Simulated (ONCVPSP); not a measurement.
## Which change was made? (Ra, ONCV)

```
Element                 : radium
Generator               : ONCVPSP 4.0.1
Type                    : optimised norm-conserving Vanderbilt (ONCV)
Functional              : PBE
Relativity              : scalar-relativistic
Frozen core             : [Xe] 4f14 5d10
Valence charge          : 10
Reference configuration : 6s2 6p6 7s2
Partial waves           : 6s+7s: rc 2.40 bohr, ncon 3, nbas 6, qcut 4.5 1/bohr, 2 projectors; 6p: rc 3.00 bohr, ncon 3, nbas 8, qcut 3.8 1/bohr, 2 projectors, debl 3.5 Ha; d scattering state at 0.25 Ha: rc 3.25 bohr, ncon 4, nbas 9, qcut 3.3 1/bohr, 2 projectors, debl 0.5 Ha
Local potential         : polynomial inside 1.90 bohr (lpopt 4, dvloc0 -1 Ha)
Core correction         : Teter function, fcfact 4.5, rcfact 1.75
```

In the d channel the program set the typed energies aside and used 0.050, 0.550 Ha.

Cutoffs, loose and tight: the cutoffs (Ha) at which the residual kinetic energy of the hardest occupied pseudo-wave falls to 1 and 0.1 mHa per electron. They do not see the model core or the augmentation charge, which bear on the density cutoff. Test errors are all-electron minus pseudo excitation energies from the reference, over the configurations 6s2 6p6 7s1; 6s2 6p6 7s0; 6s2 6p6 7s1.5; 6s2 6p6 7s0 7p1; variants that change the core or the reference have their own tests. The largest error is taken over the tests solved by every variant that gives reliable tests at all, those not shown here included: 6s2 6p6 7s0; 6s2 6p6 7s1; 6s2 6p6 7s1.5.

The base gives: outcome: generated, projector energies reset by the program; cutoff, loose: 7.5 Ha; cutoff, tight: 9.0 Ha; bound ghosts: none; GHOST(+) flags above zero: s; largest test error (meV): -97.

Question: After one change the result is: outcome: failed: optimize: ERROR ps0norm > uunorm, code will stop. Which change was it?
A. s: qcut 3.4; p: qcut 2.9; d: qcut 2.5
B. core correction Teter function, fcfact 4.5, rcfact 1.28
C. s: qcut 2.8
D. core [Xe] 4f14 5d10 6s2, valence charge 8; reference 6p6 7s1.5; waves now 7s: rc 3.25 bohr, ncon 4, nbas 7, qcut 2.1 1/bohr, 2 projectors, debl 2 Ha; 6p: rc 3.55 bohr, ncon 4, nbas 7, qcut 4.5 1/bohr, 2 projectors, debl 1.9 Ha; d scattering state at 0.09 Ha: rc 3.25 bohr, ncon 4, nbas 7, qcut 3.4 1/bohr, local; local potential the d channel

Answer: D. The others give: s: qcut 2.8 → outcome: generated, projector energies reset by the program; cutoff, loose: 13 Ha; cutoff, tight: 24 Ha; bound ghosts: none; GHOST(+) flags above zero: s; largest test error (meV): -103 | s: qcut 3.4; p: qcut 2.9; d: qcut 2.5 → outcome: generated, projector energies reset by the program; cutoff, loose: 5.6 Ha; cutoff, tight: 17 Ha; bound ghosts: none; GHOST(+) flags above zero: s; largest test error (meV): -102 | core correction Teter function, fcfact 4.5, rcfact 1.28 → outcome: generated, projector energies reset by the program; cutoff, loose: 7.5 Ha; cutoff, tight: 9.0 Ha; bound ghosts: none; GHOST(+) flags above zero: s; largest test error (meV): -0.7.

Time and hardware: 5 timed runs behind this (1 unconverged or failed) lasted 0.4 to 4 s of wall time each (median 4 s), on one thread (processor not recorded).
